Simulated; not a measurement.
Reactions of `N#[C][Ga]([Cl])[Cl]`.

Gas-phase electronic energies from the program, PBE0-D4/def2-TZVP geometries. CCSD(T)/CBS adds triple-zeta CCSD(T) − MP2 to the extrapolated MP2 energy (def2 sets, frozen cores). This one scheme is used for every species, atoms too. DFT in def2-TZVPP. B3LYP here is the variant with VWN-RPA as its local correlation; programs differ in this. No spin–orbit coupling; open shells (•) take unrestricted orbitals. Spin–orbit coupling would lower the free atoms: a little for C, Cl; clearly for Ga. Bonds to Br, Ga are less sure, by a few kJ/mol each and by 10 to 20 or more in all where they break to atoms, as the def2 sets lack core-valence functions. Scalar relativity is left out up to krypton. One conformer a species, not always the lowest.

```csv
reaction,r2SCAN-D4 (eV),B3LYP-D4 (eV),PBE0-D4 (eV),CCSD(T)/CBS(def2) (eV)
`N#[C][Ga]([Cl])[Cl]` + H₂ → `N#[C][GaH][Cl]` + HCl,0.93,0.88,0.87,0.88
`N#[C][Ga]([Cl])[Cl]` + NH₃ → `[NH2][Ga]([Cl])[Cl]` + `C#N`,-0.15,-0.14,-0.12,-0.17
`N#[C][Ga]([Cl])[Cl]` + `CC(C)N` → `CC(C)[NH][Ga]([Cl])[Cl]` + `C#N`,-0.19,-0.22,-0.18,-0.25
`N#[C][Ga]([Cl])[Cl]` + HCl → `[Cl][Ga]([Cl])[Cl]` + `C#N`,-0.85,-0.83,-0.83,-0.80
`N#[C][Ga]([Cl])[Cl]` + HBr → `[Cl][Ga]([Cl])[Br]` + `C#N`,-0.97,-0.96,-0.97,-0.94
`N#[C][Ga]([Cl])[Cl]` + H₂ → `[Cl][GaH][Cl]` + `C#N`,0.06,0.03,0.02,0.06
`N#[C][Ga]([Cl])[Cl]` → C• + 2 Cl• + Ga• + N•,19.56,19.15,19.58,19.50
`N#[C][Ga]([Cl])[Cl]` + `N=C=O` → `O=C=[N][Ga]([Cl])[Cl]` + `C#N`,-0.41,-0.43,-0.40,-0.45
`N#[C][Ga]([Cl])[Cl]` + `OC(O)O` → `N#COC(O)O` + `[Cl][GaH][Cl]`,0.90,0.97,0.94,1.21
`N#[C][Ga]([Cl])[Cl]` + CH₄ → `[CH3][Ga]([Cl])[C]#N` + HCl,1.16,1.14,1.12,1.07
```

Largest T1 diagnostic: 0.018, for `N=C=O`.

Wall times of runs on species here (2 to 15 atoms): PBE0-D4/def2-TZVPP single point (19 runs), 0.05 to 13 s each on 2 to 4 threads, plus one NVIDIA H100 GPU for one of the runs; PBE0-D4/def2-TZVP vibrational analysis (19 runs), 0.15 s to 4.8 min each on 2 to 4 threads, plus one NVIDIA H100 GPU for one of the runs. They ran on various AMD EPYC and Arm Neoverse processors (where recorded). Some hosts and some GPUs were shared, so the times are rough. The program was a development build.
